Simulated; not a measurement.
Results of a calculation; reference values are marked as such.
Polarisability of the astatine ion At2+, [Hg] 6p3, at imaginary frequency. Level of theory: scalar-relativistic Kohn-Sham, LDA (Slater exchange, Perdew-Wang correlation), spin-polarised, spherical densities, finite nucleus; open shells are filled with parallel spins first (spin-orbit coupling, left out, can overturn this in heavy ions); Fermi nuclear charge, rms radius 5.5391 fm (a radial shooting solver on a logarithmic mesh with Libxc functionals). Response by self-consistent Sternheimer equations with the Hartree and adiabatic LDA kernel, the relativistic mass of each level held fixed and spin-orbit coupling left out.

| w (hartree) | alpha1(iw) (bohr^3) |
|---|---|
| 0.00266 | 15.86 |
| 0.0143 | 15.85 |
| 0.0360 | 15.80 |
| 0.0697 | 15.64 |
| 0.118 | 15.26 |
| 0.186 | 14.48 |
| 0.280 | 13.10 |
| 0.413 | 11.02 |
| 0.605 | 8.476 |
| 0.892 | 5.933 |
| 1.35 | 3.820 |
| 2.12 | 2.252 |
| 3.59 | 1.139 |
| 6.94 | 0.4327 |
| 17.5 | 0.1029 |

Static values: alpha1 = 15.86 bohr^3 (2.350 angstrom^3; uncoupled 25.62). C6 = 131.3, triple-dipole C9 = 1455 atomic units. One-pole (London) frequency 4 C6 / (3 alpha1^2) = 0.696 hartree, against 0.886 for minus the highest occupied eigenvalue.

Cost: the run behind this took 1.7 s (wall time) on one thread (processor not recorded).
